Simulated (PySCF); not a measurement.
These are PBE-D3(BJ)/def2-TZVPD // B3LYP-D3(BJ)/def2-TZVPD (PySCF 2.14.0) values and carry that method's errors. All species are isolated molecules in the gas phase. 

Reference species (SMILES): `[BH-]Cl` (charge -1, multiplicity 3).

The highest occupied spin orbital is at +2.65 eV. A positive orbital energy means that the electron is not bound at this level of theory, as is common for anions with PBE; the finite basis holds it in place, so such values depend on the basis set.

After one change: the highest occupied spin orbital decreases by 1.67 eV and stays above zero. The new species is also computed as a triplet anion.

Q: Which change was made? The new species is one of these.
A. `C#C[B-]Cl`
B. `O[B-]Cl`
C. `[AlH2][B-]Cl`
D. `[SiH3][B-]Cl`

A: C, `[AlH2][B-]Cl`
